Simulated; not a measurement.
Reactions of `CO[Si](N)([SiH3])Cl`.

Calculated with an electronic-structure code (gas phase, PBE0-D4/def2-TZVP geometries, no zero-point term in ΔE). CCSD(T)/CBS adds triple-zeta CCSD(T) − MP2 to the extrapolated MP2 energy (def2 sets, frozen cores). This one scheme is used for every species. One conformer a species, not always the lowest.

(1) Order these by ΔE at CCSD(T)/CBS, lowest first. (An estimate is asked.)
A. `CO[Si](N)([SiH3])Cl` + CH₄ → `CO[Si](C)(N)Cl` + SiH₄
B. `CO[Si](N)([SiH3])Cl` + H–F → `CO[Si](N)(F)[SiH3]` + HCl
C. `CO[Si](N)([SiH3])Cl` + `C=CCO` → `C=CCO[SiH3]` + `CO[SiH](N)Cl`
D. `CO[Si](N)([SiH3])Cl` → `N[SiH]([SiH3])Cl` + `C=O`
E. `CO[Si](N)([SiH3])Cl` + NH₃ → `N[Si](N)([SiH3])Cl` + CH₃OH
F. `CO[Si](N)([SiH3])Cl` → `CO[SiH3]` + `N[Si]Cl`

Largest T1 diagnostic: 0.015, for `C=O`.

Results:

(1) C (-84.5 kJ/mol), B (-39.5 kJ/mol), A (-10.3 kJ/mol), E (+47.1 kJ/mol), F (+149.3 kJ/mol), D (+219.2 kJ/mol).

Wall-clock times of runs on species here: PBE0-D4/def2-TZVP vibrational analysis (14 runs), 1.2 s to 3.4 min each. They ran on 2 to 4 threads of AMD EPYC 7R13 or Arm Neoverse V1 (where recorded). Some shared hosts; development build.
